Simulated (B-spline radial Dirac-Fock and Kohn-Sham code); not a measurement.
## U⁵⁸⁺: scattering cross sections and density moments

System: U⁵⁸⁺, configuration [Ar] 3d10 4s2 4p4.

The run's input, task.json:

```json
{"items": [{
  "Z": 92,
  "q": 58,
  "cfg": [[1, 0, 2], [2, 0, 2], [2, 1, 6], [3, 0, 2], [3, 1, 6], [3, 2, 10], [4, 0, 2], [4, 1, 4]],
  "A": 238,
  "rrms": 5.8571,
  "do": ["scatter"],
  "s": [0.0, 0.07, 0.08, 0.09, 0.11, 0.13, 0.16, 0.18, 0.22, 0.25, 0.3, 0.35, 0.41, 0.49, 0.58, 0.68, 0.8, 0.94, 1.11, 1.31, 1.54, 1.81, 2.14],
  "pz": [0, 0.1, 0.2, 0.3, 0.4, 0.5, 0.6, 0.8, 1.0, 1.2, 1.4, 1.6, 1.8, 2.0, 2.5, 3.0, 4.0, 5.0, 7.0, 10.0, 15.0, 20.0, 30.0, 40.0, 60.0, 100.0],
  "hv_scatter": [1000, 10000, 17479.3, 30000, 50000, 200000, 500000, 1000000]
}]}
```

Run with: `python xray_run.py task.json out`

Calculated with a radial B-spline solver, using Dirac-Fock orbitals of the configuration average with a finite nucleus.

* Sum of ⟨r⟩: 4.756 bohr
* Sum of ⟨r²⟩: 1.039 bohr²
* Sum of ⟨1/r⟩: 661.91 per bohr
* Langevin diamagnetic susceptibility: -0.823 × 10⁻⁶ cm³/mol
* Lamb shielding (α²/3)Σ⟨1/r⟩: 11750 ppm

Coherent scattering is the Thomson cross section weighted by f₀², without anomalous dispersion; incoherent scattering is Klein-Nishina weighted by S. The Lamb formula is the non-relativistic shielding expression. Electron correlation is left out. A dash stands where the photon energy is too low for the approximation behind that column; near and below the binding energies the other columns are rough too.

```tsv
hν (keV)	coherent (b)	incoherent (b)	incoherent per electron (b)
1	767.9	–	–
10	671.1	–	–
17.4793	534.7	3.151	0.0927
30	348.6	5.653	0.166
50	192.3	8.194	0.241
200	22.44	11.26	0.331
500	4.357	9.167	0.270
1000	1.169	6.974	0.205
```

Incoherent scattering overtakes coherent scattering between 200 and 500 keV.
